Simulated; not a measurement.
`CO[SiH](F)Cl` → `CO[Si]F` + HCl at 600 K and 1 bar (silylene formation by 1,1-elimination).

Calculated with an electronic-structure code (gas phase, PBE0-D4/def2-TZVP geometries, no zero-point term in ΔE). CBS: MP2 limit from def2 TZ/QZ plus the TZ coupled-cluster correction, frozen cores. This one scheme is used for every species. One conformer a species, not always the lowest.

```csv
species,CCSD(T)/CBS energy (Eh),H − E (kJ/mol),S (J/(mol·K))
`CO[SiH](F)Cl`,-964.44325,204.8,431.8
`CO[Si]F`,-503.96814,161.1,368.2
HCl,-460.38127,35.4,207.2
```

H − E and S are ideal-gas, rigid-rotor, harmonic terms from PBE0-D4/def2-TZVP, for one conformer and one mirror image of each species. 1 Eh = 2625.50 kJ/mol, R = 8.31446 J/(mol·K).

Task: By hand: ΔE, ΔH, ΔS and ΔG.

Result: ΔE = (-503.96814) + (-460.38127) − (-964.44325) = 0.09384 Eh = 246.4 kJ/mol. Δ(H − E) = 161.1 + 35.4 − 204.8 = -8.3, so ΔH = 238.1 kJ/mol. ΔS = 368.2 + 207.2 − 431.8 = 143.6 J/(mol·K). ΔG = 238.1 − 600 × (143.6)/1000 = 151.9 kJ/mol.

Task: By hand: the equilibrium constant, and the temperature at which ΔG would vanish if ΔH and ΔS stayed fixed.

Result: log₁₀ K = −ΔG/(RT ln 10) = -13.2. ΔG = 0 at ΔH/ΔS = 1658 K.

The number of gas molecules changes by +1, which sets the sign of ΔS. A doubt of 5 kJ/mol in ΔE shifts log₁₀ K by 0.4 here. Other conformers and mirror images would add mixing entropy, several J/(mol·K) or more a flexible species. These are equilibria of isolated gas molecules and say nothing of rates. Largest T1 diagnostic: 0.014 (customary marks: 0.02 for closed shells, 0.045 for open ones).

Wall times of runs on species here (2 to 9 atoms): PBE0-D4/def2-TZVP relaxation (3 runs), 0.65 to 13 s each; PBE0-D4/def2-TZVP vibrational analysis (3 runs), 1.5 to 58 s each. They ran on 2 to 4 threads of Intel Xeon 6975P-C (where recorded). Some hosts were shared, so the times are rough. The program was a development build.
